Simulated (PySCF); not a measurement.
## Finite-field polarisability of Ti⁺ (titanium, charge +1)

[Ar] 3d2 4s1, high-spin 4F determinant. All numbers are calculated (PySCF 2.14, scalar relativity by spin-free X2C-1e, in aug-cc-pVDZ-DK (7s6p4d2f, 59 functions)). Frozen: [Ar]. Energy changes in a uniform field (μhartree):

```csv
axis,F (au),HF,MP2,CCSD,CCSD(T)
x,0.0018,-100.518,-96.163,-95.757,-95.759
x,0.0036,-402.095,-384.772,-383.309,-383.327
y,0.0018,-100.518,-96.163,-95.757,-95.759
y,0.0036,-402.095,-384.772,-383.309,-383.327
z,0.0018,-100.496,-96.138,-95.718,-95.719
z,0.0036,-401.746,-384.374,-382.690,-382.692
```

Q: Derive α along x at CCSD(T) from the two fields.

A: With ΔE = −αF²/2 − γF⁴/24, α = −(16 ΔE(F) − ΔE(2F))/(6F²) = 59.10 bohr³.

Q: And the mean polarisability at each level?

A: HF 62.05, MP2 59.35, CCSD 59.09, CCSD(T) 59.10 bohr³.

A double-zeta set is small for polarisabilities.
